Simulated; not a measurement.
Reactions of CH₇AlSi (`[CH3][AlH][SiH3]`).

Gas-phase electronic energies from the program, PBE0-D4/def2-TZVP geometries. CCSD(T)/CBS adds triple-zeta CCSD(T) − MP2 to the extrapolated MP2 energy (def2 sets, frozen cores). This one scheme is used for every species. DFT in def2-TZVPP. For Ge outer-core shells are correlated without core-valence functions, which leaves a few kJ/mol of doubt a bond. Scalar relativity is left out up to krypton. One conformer a species, not always the lowest.

```
                                                                     reaction  CCSD(T)/CBS(def2) (kJ/mol)
                     `[CH3][AlH][SiH3]` + `CCN` → `CCN[SiH3]` + `[CH3][AlH2]`                           ?
              `[CH3][AlH][SiH3]` + `C[SiH3]` → `[SiH3][CH2][AlH][SiH3]` + CH₄                         -16
`[CH3][AlH][SiH3]` + `[OH][GeH2][SH]` → `[SiH3][O][GeH2][SH]` + `[CH3][AlH2]`                         -94
        `[CH3][AlH][SiH3]` + `CCC1C=CCC1` → `[CH3][AlH][SiH2]C` + `CC1C=CCC1`                           ?
             `[CH3][AlH][SiH3]` + `NC[SiH3]` → `[CH3][AlH][NH]C[SiH3]` + SiH₄                         -98
               `[CH3][AlH][SiH3]` + `C=C(O)Cl` → `C=C(Cl)OC` + `[AlH2][SiH3]`                          88
               `[CH3][AlH][SiH3]` + `O=CBF` → `O=CB(F)[SiH3]` + `[CH3][AlH2]`                          28
                        `[CH3][AlH][SiH3]` + `NBO` → `[CH3][AlH][O]BN` + SiH₄                        -143
                    `[CH3][AlH][SiH3]` + `N=C=O` → `[CH3][AlH][N]=C=O` + SiH₄                           ?
             `[CH3][AlH][SiH3]` + `C[SiH2]N` → `[CH3][AlH][NH][SiH2]C` + SiH₄                        -110
```

**Question.** Fill in the missing values. (Estimate.)

**Answer.** The calculation gave: `[CH3][AlH][SiH3]` + `CCN` → `CCN[SiH3]` + `[CH3][AlH2]`: -38.5 kJ/mol; `[CH3][AlH][SiH3]` + `CCC1C=CCC1` → `[CH3][AlH][SiH2]C` + `CC1C=CCC1`: -31.8 kJ/mol; `[CH3][AlH][SiH3]` + `N=C=O` → `[CH3][AlH][N]=C=O` + SiH₄: -152.3 kJ/mol.

Largest T1 diagnostic: 0.018, for `N=C=O`.

Wall times of runs on species here (4 to 19 atoms): PBE0-D4/def2-TZVPP single point (26 runs), 0.25 to 10 s each on 2 to 4 threads, plus one NVIDIA H100 GPU for 2 of the runs; PBE0-D4/def2-TZVP vibrational analysis (21 runs), 1.7 s to 5 min each on 2 to 4 threads, plus one NVIDIA H100 GPU for one of the runs. They ran on various AMD EPYC, Arm Neoverse and Intel Xeon processors (where recorded). Some hosts and some GPUs were shared, so the times are rough. The program was a development build.
